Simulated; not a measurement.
One change: `C[O][Al]([OH])[O][SiH3]` becomes `C[O][Al]([OH])[SiH3]`.

PBE0-D4/def2-TZVP geometries, multiplicity 1. Each molecule was computed in one conformer, which needn't be the lowest.

```
                                        property  `C[O][Al]([OH])[O][SiH3]`
           HOMO–LUMO gap (B3LYP/def2-TZVPP) / eV                       7.10
              HOMO energy (PBE0/def2-TZVPP) / eV                      -8.21
            HOMO–LUMO gap (PBE0/def2-TZVPP) / eV                       7.64
               LUMO energy (PBE/def2-TZVPP) / eV                      -1.46
size of the dipole moment (B3LYP/def2-TZVPP) / D                       1.47
             HOMO–LUMO gap (PBE/def2-TZVPP) / eV                       5.21
```

**Question.** Give the same properties after the change, and the shifts. (Estimate.)

**Answer.** The program gave:
```csv
property,`C[O][Al]([OH])[SiH3]`,shift
HOMO–LUMO gap (B3LYP/def2-TZVPP) / eV,6.53,-0.57
HOMO energy (PBE0/def2-TZVPP) / eV,-7.74,0.47
HOMO–LUMO gap (PBE0/def2-TZVPP) / eV,6.91,-0.73
LUMO energy (PBE/def2-TZVPP) / eV,-1.58,-0.12
size of the dipole moment (B3LYP/def2-TZVPP) / D,1.44,-0.03
HOMO–LUMO gap (PBE/def2-TZVPP) / eV,4.87,-0.34
```

With PBE0 the HOMO rises by 0.47 eV and the LUMO falls by 0.24 eV, so the gap narrows by about 0.71 eV. PBE moves the HOMO by 0.21 eV and ωB97M-V by 0.80 eV. Dipoles are sizes alone; their direction can turn.

B3LYP here is the variant with VWN-RPA as its local correlation; programs differ in this.

Positive LUMOs are unbound, so they and the gaps depend on the basis.

Wall times of runs on species here (12 to 13 atoms): PBE0-D4/def2-TZVPP single point (2 runs), 2.9 to 3.6 s each on 2 to 4 threads, plus one NVIDIA H100 GPU for one of the runs; PBE0-D4/def2-TZVP vibrational analysis (2 runs), 93 to 94 s each on 2 to 4 threads, plus one NVIDIA H100 GPU for one of the runs. They ran on AMD EPYC 7R13 or Arm Neoverse V1 (where recorded). Some hosts and some GPUs were shared with other jobs. The program was a development build.
